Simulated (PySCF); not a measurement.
# Simulated absorption spectrum

Compound: C₆H₄ClF₃.
SMILES: `C#CC(=C)[C@@H](Cl)C(F)(F)F`

Theory: PySCF, TDDFT PBE0/def2-SVPD, vertical, gas phase, core orbitals frozen in the response. Geometry: GFN2-xTB, one conformer, isolated molecule. Torsions of this conformer, `[CH:1]#[C:2][C:3](=[CH2:4])[C@@H:5]([Cl:6])[C:7]([F:8])([F:9])[F:10]`: C2–C3–C5–Cl6 -64°, C3–C5–C7–F8 171°.

Each state is given a Gaussian of 0.3 eV full width at half maximum, with ε(max) = 2.175×10⁸ f / Δν̃ (Δν̃ the width in cm⁻¹). The width is an assumption, not a result. The curve ends short of the highest state used, and states not computed would add to its high-energy end.

| E (eV) | ε (L mol⁻¹ cm⁻¹) |
| --- | --- |
| 4.74 | 0 |
| 4.78 | 0 |
| 4.82 | 0 |
| 4.86 | 1 |
| 4.90 | 3 |
| 4.94 | 8 |
| 4.98 | 21 |
| 5.02 | 56 |
| 5.06 | 142 |
| 5.10 | 343 |
| 5.14 | 770 |
| 5.18 | 1588 |
| 5.22 | 2991 |
| 5.26 | 5126 |
| 5.30 | 7977 |
| 5.34 | 11259 |
| 5.38 | 14408 |
| 5.42 | 16711 |
| 5.46 | 17566 |
| 5.50 | 16732 |
| 5.54 | 14442 |
| 5.58 | 11296 |
| 5.62 | 8006 |
| 5.66 | 5141 |
| 5.70 | 2992 |
| 5.74 | 1579 |
| 5.78 | 760 |
| 5.82 | 345 |
| 5.86 | 178 |
| 5.90 | 164 |

Question: Where are the band maxima, and which computed states make them?

Answer: 227 nm (5.46 eV), ε about 18000, made up of S2 (100%) (ε in L mol⁻¹ cm⁻¹; maxima over ε = 5, shares over 10%). At its high-energy end, 5.90 eV, the curve is still rising (ε about 160, from S2 and S3). The states used: S1 5.19 eV (f 0.0003); S2 5.46 eV (f 0.195); S3 6.23 eV (f 0.040); S4 6.31 eV (f 0.0012); S5 6.39 eV (f 0.0010); S6 6.50 eV (f 0.034).

Question: On this curve, what absorbance would a 10⁻⁴ mol/L sample give at 254 nm over a 1 cm path?

Answer: 254 nm is 4.881 eV, where ε is about 2 L mol⁻¹ cm⁻¹, so A = ε c l ≈ 0.0002 (Beer–Lambert, with the gas-phase spectrum and the assumed width).

Question: Coming from long wavelengths, where does ε first pass 100 L mol⁻¹ cm⁻¹?

Answer: At about 246 nm (5.04 eV), 0.14 eV below S1.

Question: What would ε be at 5.46 eV, the highest of these maxima, with half the width (0.15 eV)?

Answer: About 35100 L mol⁻¹ cm⁻¹ against 17600, a factor of about 2.00; a lone state at its own centre would give exactly 2.

Run time: the TDDFT PBE0/def2-SVPD run behind this (14 atoms in its input) took 76 s on one thread of Arm Neoverse V1, with a peak memory of 1 GiB. The host was shared, so the time is rough.
